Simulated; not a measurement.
The gradient vanishes at this geometry of C2H8Ge2 (drawn as C=[CH][GeH2][GeH3]).

```xyz
12

C     -1.3017    -1.6279     0.0199
C      0.0341    -1.6578     0.0442
Ge     1.2017    -0.0847     0.0238
Ge    -0.0345     2.0243    -0.0541
H     -1.8967    -2.5460     0.0335
H     -1.8657    -0.6917    -0.0144
H      0.5406    -2.6294     0.0783
H      2.1056    -0.1157     1.2865
H      2.1503    -0.1813    -1.2024
H      0.3410     2.8274    -1.3224
H      0.2913     2.8910     1.1858
H     -1.5660     1.7918    -0.0786
```
Charge 0, spin multiplicity 1.

Minimum or saddle, according to PBE/def2-TZVP, restricted?

First-order saddle, 70i cm⁻¹. Vibrational wavenumbers (cm⁻¹): 70i, 62, 100, 250, 295, 324, 420, 454, 519, 557, 666, 678, 775, 843, 853, 854, 944, 986, 997, 1241, 1392, 1611, 2051, 2054, 2069, 2083, 2090, 3045, 3058, 3126. The lowest imaginary mode moves mainly H10, H11, H12. Stepping along it and relaxing lowers the energy by 0.50 kcal/mol: the bonds are kept (that point against this one: another conformation, C–Ge–Ge–H torsions 60/61/180° against 0/120°), and the point group is then Cs (minimum). Another start of this set ends 0.46 kcal/mol lower than the final point (same bonds; that end against this one: another conformation, C–C–Ge–Ge torsions 114° against 0°; C1).
